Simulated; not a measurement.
Reactions of `CC[Si]O[SiH3]`.

Isolated molecules relaxed with PBE0-D4/def2-TZVP; ΔE leaves out vibrations. CCSD(T)/CBS is the MP2 limit (def2-TZVPP, def2-QZVPP) plus CCSD(T) − MP2 in def2-TZVPP, frozen cores. This one scheme is used for every species. Functionals use def2-TZVPP. def2 core potentials past Kr. For Ge, Sc, Sn outer-core shells are correlated without core-valence functions, which leaves a few kJ/mol of doubt a bond. Scalar relativity is left out up to krypton. Each species was taken in one conformer, which may not be the lowest.

| reaction | PBE0-D4 (kJ/mol) | HF/CBS(def2) (kJ/mol) | MP2/CBS(def2) (kJ/mol) | ωB97X-V (kJ/mol) |
| --- | --- | --- | --- | --- |
| `CC[Si]O[SiH3]` + `O[Si]O` → `CC[Si]O` + `O[Si]O[SiH3]` | -5 | -4 | -3 | -4 |
| `CC[Si]O[SiH3]` → `[SiH3]C[SiH]1CO1` | 115 | 157 | 123 | 118 |
| `CC[Si]O[SiH3]` → `COC1[SiH2][SiH2]1` | 290 | 364 | 332 | 308 |
| `CC[Si]O[SiH3]` + `[CH3][Sc]([F])[Cl]` → `CC[Si]F` + `[CH3][Sc]([Cl])[O][SiH3]` | 8 | -6 | -4 | 6 |
| `CC[Si]O[SiH3]` + `F[CH2][SnH3]` → `F[CH]([SiH3])[SnH3]` + `CC[Si]O` | 96 | 134 | 105 | 103 |
| `CC[Si]O[SiH3]` + CH₃OH → `CC[Si]OC` + `O[SiH3]` | 10 | 18 | 9 | 9 |
| `CC[Si]O[SiH3]` + `[SiH3][O][GeH3]` → `[SiH3]O[Si]O[SiH3]` + `C[CH2][GeH3]` | -125 | -126 | -132 | -124 |
| `CC[Si]O[SiH3]` → `CC[Si]O` + `[SiH2]` | 331 | 332 | 350 | 337 |
| `CC[Si]O[SiH3]` + `C=C[SiH](N)Cl` → `CC[SiH]` + `C=C[Si](N)(Cl)O[SiH3]` | 25 | 14 | 27 | 24 |
| `CC[Si]O[SiH3]` + `OBOCF` → `FCOBO[SiH3]` + `CC[Si]O` | 8 | 9 | 7 | 7 |

Q: Give the CCSD(T)/CBS values in the same order. (Best estimate.)

A: Computed: -3, 132, 327, -4, 103, 10, -129, 329, 24, 7 kJ/mol.

Largest T1 diagnostic: 0.015, for `O[Si]O`.

Wall times of runs on species here (3 to 15 atoms): PBE0-D4/def2-TZVPP single point (23 runs), 0.25 to 6 s each on 2 to 4 threads, plus one NVIDIA H100 GPU for 2 of the runs; PBE0-D4/def2-TZVP vibrational analysis (21 runs), 0.9 s to 6.5 min each on 2 to 4 threads, plus one NVIDIA H100 GPU for one of the runs. They ran on various AMD EPYC, Arm Neoverse and Intel Xeon processors (where recorded). Some hosts and some GPUs were shared, so the times are rough. The program was a development build.
